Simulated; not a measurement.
Program: an electronic-structure code. Geometries: PBE0-D4/def2-TZVP. ΔE: electronic, gas phase. CCSD(T)/CBS adds triple-zeta CCSD(T) − MP2 to the extrapolated MP2 energy (def2 sets, frozen cores). DFT in def2-TZVPP. HSE06 is defined as in plane-wave codes. Scalar relativity is left out up to krypton. Each species was taken in one conformer, which may not be the lowest.

Reaction (formal exchange of groups at a Zn–N bond): `C[S][Zn][NH2]` + `CCC(C)C(C)C` → `C[S][Zn][CH](C)C` + `CCC(C)N`

`C[S][Zn][NH2]`:

Cartesian coordinates in Å:
```
C 1.292 -1.537 -0.477
S 0.710 -0.171 -1.537
Zn -0.588 0.927 -0.216
N -1.657 1.778 0.979
H 1.961 -2.140 -1.091
H 0.469 -2.167 -0.142
H 1.850 -1.170 0.383
H -2.653 1.781 0.809
H -1.384 2.698 1.292
```

`CCC(C)C(C)C`:

Z-matrix (Å, degrees):
```
C
C 1 1.520
H 1 1.092 2 112.0
H 1 1.093 2 111.1 3 120.0
H 1 1.094 2 111.0 3 -120.3
C 2 1.528 1 113.9 3 62.8
H 2 1.096 1 109.3 3 -59.7
H 2 1.094 1 108.6 3 -175.1
C 6 1.540 2 113.2 1 165.8
C 6 1.523 2 111.5 1 -67.8
H 6 1.099 2 107.1 1 49.3
C 9 1.523 6 112.1 2 -69.3
C 9 1.523 6 113.5 2 56.7
H 9 1.098 6 105.9 2 174.3
H 10 1.093 6 111.0 2 -179.6
H 10 1.094 6 111.4 2 -59.5
H 10 1.092 6 111.7 2 60.5
H 12 1.094 9 111.3 6 -53.2
H 12 1.094 9 111.7 6 67.4
H 12 1.093 9 110.8 6 -173.2
H 13 1.094 9 111.3 6 -66.8
H 13 1.092 9 112.2 6 54.2
H 13 1.093 9 110.5 6 174.1
```

`C[S][Zn][CH](C)C`:

```xyz
16

C    -1.381    0.393   -3.205
S    -1.094   -1.296   -2.576
Zn   -0.321   -0.915   -0.575
C     0.373   -0.604    1.235
C     1.875   -0.342    1.245
C    -0.384    0.508    1.956
H    -0.456    0.966   -3.262
H    -1.780    0.286   -4.214
H    -2.112    0.931   -2.603
H     0.186   -1.544    1.771
H     2.132    0.574    0.705
H     2.445   -1.158    0.792
H     2.243   -0.217    2.272
H    -1.457    0.311    2.021
H    -0.011    0.632    2.981
H    -0.258    1.475    1.457
```

`CCC(C)N`:

```xyz
16

C     0.237   -1.568   -1.193
C    -0.581   -0.638   -0.315
C     0.139    0.659    0.059
C    -0.772    1.570    0.861
N     1.383    0.480    0.796
H     1.144   -1.910   -0.688
H    -0.332   -2.459   -1.467
H     0.539   -1.071   -2.120
H    -0.869   -1.155    0.609
H    -1.515   -0.384   -0.828
H     0.404    1.175   -0.874
H    -1.051    1.096    1.808
H    -1.694    1.788    0.316
H    -0.268    2.510    1.091
H     1.202    0.002    1.672
H     2.034   -0.094    0.275
```

```tsv
level	ΔE (kcal/mol)	difference from CCSD(T)/CBS
BLYP-D4	15.9	-3.4
r2SCAN-D4	17.2	-2.1
B97M-V	18.1	-1.2
PBE0-D4	16.6	-2.7
r2SCANh-D4	17.4	-1.9
r2SCAN0-D4	17.8	-1.5
HSE06-D4	16.4	-2.9
BHLYP-D4	17.8	-1.5
CAM-B3LYP-D4	18.0	-1.3
ωB97M-V	18.0	-1.3
HF/def2-SVP	12.8	-6.5
CCSD/def2-SVP	14.1	-5.2
HF/def2-TZVPP	16.8	-2.5
MP2/def2-TZVPP	19.8	0.5
MP2/def2-QZVPP	20.4	1.1
CCSD/CBS(def2)	19.3	0.0
CCSD(T)/CBS	19.3	0
```

Largest T1 diagnostic among the species: 0.014.

At CCSD(T), def2-SVP lies −5.4 kcal/mol from the extrapolated value and def2-TZVPP −0.7 kcal/mol. The D4 term adds +2.0 kcal/mol with B3LYP and +1.2 kcal/mol with PBE0; it sums over pairs of atoms, weighted by their polarisabilities, and B3LYP, whose exchange is more repulsive, gets the larger term.

B3LYP here is the variant with VWN-RPA as its local correlation; programs differ in this.

CCSD(T)/CBS has its own doubt, a few kJ/mol, so smaller differences from it don't rank the levels.

Wall-clock times of runs on species here (9 to 23 atoms): BLYP-D4/def2-TZVPP single point (4 runs), 2 to 4.9 s each on 2 to 4 threads, plus one NVIDIA H100 GPU for 2 of the runs; HSE06-D4/def2-TZVPP single point, 3.5 s on one NVIDIA H100 GPU, with 3 threads; r2SCAN0-D4/def2-TZVPP single point (4 runs), 2.9 to 6.5 s each on 2 to 4 threads, plus one NVIDIA H100 GPU for 2 of the runs; CCSD(T)/def2-SVP single point (2 runs), 3.4 to 8.5 s each on 3 to 4 threads, plus one NVIDIA H100 GPU for one of the runs; MP2/def2-QZVPP single point (2 runs), 19 to 35 s each on 3 to 4 threads, plus one NVIDIA H100 GPU for one of the runs; CCSD(T)/def2-TZVPP single point (2 runs), 23 s to 11 min each on 3 to 4 threads, plus one NVIDIA H100 GPU for one of the runs. They ran on Arm Neoverse V1 or Intel Xeon Platinum 8375C (where recorded). Some hosts and some GPUs were shared, and the program was a development build.
